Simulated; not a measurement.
Valence configurations of Mc I (all share [Rn]). Calculated with a radial shooting solver on a logarithmic mesh with Libxc functionals: Dirac Kohn-Sham, PBE, spin-unpolarised, spherical densities, point nucleus; open shells fill j = l - 1/2 first. Energies are relative to 5f14 6d10 7s2 7p3; eigenvalues in eV.

| valence | E (eV) | e(5f5/2) | e(5f7/2) | e(6d3/2) | e(6d5/2) | e(7p1/2) |
|---|---|---|---|---|---|---|
| 5f14 6d10 7s2 7p3 | 0.000 | -112.19 | -104.27 | -22.369 | -17.503 | -7.374 |
| 5f14 6d9.5 7s2 7p3.5 | 7.815 | -114.66 | -106.73 | -24.330 | -19.360 | -8.392 |
| 5f14 6d10 7s1 7p4 | 15.063 | -115.04 | -107.12 | -24.962 | -20.008 | -8.983 |
| 5f14 6d9 7s2 7p4 | 16.283 | -117.09 | -109.16 | -26.231 | -21.158 | -9.359 |
| 5f14 6d10 7p5 | 31.083 | -117.70 | -109.77 | -27.324 | -22.282 | -10.405 |
| 5f14 6d8 7s2 7p5 | 35.127 | -121.89 | -113.96 | -29.904 | -24.624 | -11.187 |
| 5f13.5 6d10 7s2 7p3.5 | 52.247 | -118.35 | -110.34 | -25.098 | -19.982 | -8.463 |
| 5f13 6d10 7s2 7p4 | 107.27 | -124.52 | -116.43 | -27.813 | -22.450 | -9.520 |
| 5f13 6d9 7s2 7p5 | 127.44 | -129.41 | -121.31 | -31.577 | -26.008 | -11.386 |
| 5f12 6d10 7s2 7p5 | 225.74 | -136.95 | -128.68 | -33.239 | -27.382 | -11.572 |

A standard periodic table (an extrapolation for this element) lists [Rn] 5f14 6d10 7s2 7p3 as the ground configuration; this level of theory agrees among the configurations tried. The energies are those of spherical spin-averaged densities, not of single terms.

Run times: 10 timed runs behind this took 0.23 to 0.24 s of wall time each (median 0.24 s), on one thread (processor not recorded).
